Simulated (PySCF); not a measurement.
# NMR problem set

- GIAO PBE0/pcSseg-1 shieldings
- coordinates at the GFN2-xTB level
- code: PySCF
- no relativistic terms, rapidly exchanging positions averaged, one computed conformer, no solvent

Shifts are taken against calculated references (same method and geometry level): 1H (31.72 ppm), 13C (186.93 ppm) against TMS. Where no couplings were computed, multiplicities follow the n + 1 count of equivalent neighbours, and m marks all less simple cases (inequivalent or close neighbours, rings, F or P nearby). Shifts are as computed. Against solution values, carbons near 30 ppm lie about +3 ppm off and those near 130 ppm about +5 ppm. Of 1211 compounds with measured shifts, 218 miss one by over three times the rms of a fit or turn the order of signals round; such compounds aren't used in these exercises. OH and NH positions are gas-phase values without hydrogen bonding to other molecules.

Question: C8H10O. 1H NMR (400 MHz, computed): δ 9.89 (s, 1H), 6.17 (m, 1H), 5.58 (s, 2H), 5.44 (m, 1H), 5.24 (m, 1H), 3.48 (m, 1H), 1.12 (d, 3H). 13C{1H} NMR (computed): δ 237.3 (C), 194.8 (CH), 150.9 (CH), 120.4 (CH2), 120.4 (C), 85.0 (CH2), 37.3 (CH), 25.6 (CH3). What is it?

Answer: SMILES C=C=C(C=O)[C@@H](C)C=C. The formula gives 4 degrees of unsaturation (no ring in the answer). 8 carbon signals for 8 carbons: no two carbons are equivalent. Carbon types of the structure: 2 × C, 3 × CH, 2 × CH2, 1 × CH3, which accounts for all hydrogens. δC 237.3: central carbon of an allene; the central sp carbon of an allene is among the most deshielded carbons of hydrocarbons. δC 194.8: aldehyde carbonyl carbon; low-lying n→π* states of the double bond to the heteroatom give a large paramagnetic term (-249 ppm). δC 150.9: alkene CH; as expected for a trigonal carbon in a double bond. δH 9.89: hydrogen on an aldehyde carbonyl carbon; the C=O anisotropy and electron withdrawal place aldehyde protons far downfield.

The shifts were computed for this structure.

Question: C8H11N. 1H NMR (600 MHz, computed): δ 3.51 (m, 1H), 3.44 (m, 1H), 2.79 (m, 1H), 2.55 (m, 1H), 2.13 (m, 1H), 1.49 (d, 1H), 1.47 (m, 1H), 1.38 (m, 1H), 1.26 (m, 1H), 1.08 (m, 1H), 0.55 (br s, 1H). 13C{1H} NMR (computed): δ 93.0, 76.1, 63.6, 60.2, 42.4, 34.7, 33.2, 29.4. What is it?

Answer: `C#C[C@@H]1C[C@@H]2CC[C@H]1N2`. Rings plus π bonds: 4 (2 rings in the answer). 8 carbon signals for 8 carbons: no two carbons are equivalent. Carbon types of the structure: 1 × C, 4 × CH, 3 × CH2, leaving 1 H on heteroatoms. δC 93.0: alkyne carbon; the triple bond shields along its axis, which puts it between sp3 and sp2 carbons. δC 76.1: terminal alkyne carbon; sp carbons lie upfield of alkene carbons because the cylindrical π system leaves one tensor component strongly shielded. δC 63.6, 60.2: sp3 CH bonded to N; the inductive effect lowers its shielding. δH 1.49: hydrogen on a terminal alkyne carbon; it lies on the axis of the triple bond, in its shielding cone.

The shifts were computed for this structure.

Question: C8H11N. 1H NMR (400 MHz, computed): δ 2.51 (m, 1H), 2.29 (m, 1H), 2.16 (m, 1H), 2.16 (m, 1H), 2.02 (m, 1H), 1.67 (m, 1H), 1.60 (m, 1H), 1.41 (m, 1H), 1.37 (m, 1H), 1.29 (m, 1H), 1.16 (m, 1H). 13C{1H} NMR (computed): δ 127.6 (C), 43.7 (CH), 40.7 (CH2), 40.4 (CH), 39.6 (CH2), 32.1 (CH2), 30.1 (CH), 27.6 (CH2). Identify the compound.

Answer: SMILES [C@@H]12C[C@@H](C#N)[C@@H](CC1)C2. The formula gives 4 degrees of unsaturation (2 rings in the answer). 8 carbon signals for 8 carbons: no two carbons are equivalent. Carbon types of the structure: 1 × C, 3 × CH, 4 × CH2, which accounts for all hydrogens. δC 127.6: nitrile carbon; typical of a nitrile. δC 43.7, 40.4: sp3 CH in a ring; a saturated carbon with 3 carbon neighbours and no heteroatom attached. δC 40.7, 39.6, 32.1, 27.6: sp3 CH2 in a ring; a saturated carbon with 2 carbon neighbours and no heteroatom attached. δC 30.1: sp3 CH α to a nitrile; aliphatic region, no heteroatom directly attached.

The shifts were computed for this structure.

Question: C8H11N. 1H NMR (600 MHz, computed): δ 8.93 (d, 1H), 7.85 (m, 1H), 7.31 (d, 1H), 7.24 (m, 1H), 2.76 (sept, 1H), 1.41 (d, 6H). 13C{1H} NMR (computed): δ 174.4, 155.7, 142.5, 127.2, 125.8, 42.0, 25.8. Identify the compound.

Answer: `c1ccc(C(C)C)nc1`. Rings plus π bonds: 4 (1 ring in the answer). 7 carbon signals for 8 carbons: some carbons are equivalent by symmetry or fast rotation. Carbon types of the structure: 1 × C, 5 × CH, 2 × CH3, which accounts for all hydrogens. δC 174.4: substituted aromatic carbon next to a ring nitrogen. δC 155.7: aromatic CH next to a ring nitrogen; the adjacent pyridine-type nitrogen withdraws density from it. δC 142.5, 127.2, 125.8: aromatic CH. δH 8.93: hydrogen on an aromatic CH next to a ring nitrogen; ring current plus the neighbouring ring nitrogen.

The data come from this structure; uniqueness wasn't tested.

Timing: 4 timed runs behind this (PBE0/pcSseg-1 NMR shielding; inputs of 19 to 20 atoms) needed 30 to 98 s of wall time each, on one thread of Intel Xeon at 2.7 GHz (where recorded). Some hosts were shared with other jobs, which can slow a run.
